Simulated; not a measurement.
Q: The mean radii <r> (bohr) of the occupied orbitals of an atom or ion are listed with their occupations. All-electron calculation, Dirac Kohn-Sham, XLYP, spin-unpolarised, spherical densities, point nucleus. Program: a radial shooting solver on a logarithmic mesh with Libxc functionals.

| orbital | occ. | <r> |
|---|---|---|
| 1s1/2 | 2 | 0.01278 |
| 2s1/2 | 2 | 0.05281 |
| 2p1/2 | 2 | 0.04253 |
| 2p3/2 | 4 | 0.05333 |
| 3s1/2 | 2 | 0.1378 |
| 3p1/2 | 2 | 0.1292 |
| 3p3/2 | 4 | 0.1486 |
| 3d3/2 | 4 | 0.1278 |
| 3d5/2 | 6 | 0.1334 |
| 4s1/2 | 2 | 0.2984 |
| 4p1/2 | 2 | 0.2961 |
| 4p3/2 | 4 | 0.3337 |
| 4d3/2 | 4 | 0.3287 |
| 4d5/2 | 6 | 0.3397 |
| 4f5/2 | 6 | 0.3250 |
| 4f7/2 | 8 | 0.3304 |
| 5s1/2 | 2 | 0.6135 |
| 5p1/2 | 2 | 0.6351 |
| 5p3/2 | 4 | 0.7150 |
| 5d3/2 | 4 | 0.7899 |
| 5d5/2 | 6 | 0.8177 |
| 6s1/2 | 2 | 1.348 |
| 6p1/2 | 2 | 1.505 |
| 6p3/2 | 4 | 1.765 |
| 5f5/2 | 6 | 1.225 |
| 5f7/2 | 1 | 1.269 |
| 7s1/2 | 2 | 3.858 |
| 6d3/2 | 1 | 3.111 |

Name the element and its charge. Open shells, if any, fill j = l - 1/2 first.

A: Z = 96, curium, charge 0: Cm in [Rn] 5f7 6d1 7s2. The 1s radius gives Z: for a bare nucleus <r> = (2 gamma + 1)/(2Z) with gamma = sqrt(1 - (Z/c)^2), 0.01264 bohr for Z = 96, and screening makes it slightly larger (0.01278 here). The occupations add up to 96, and the charge is Z minus that.

Timing: the calculation behind this needed 0.27 s on one thread (processor not recorded).
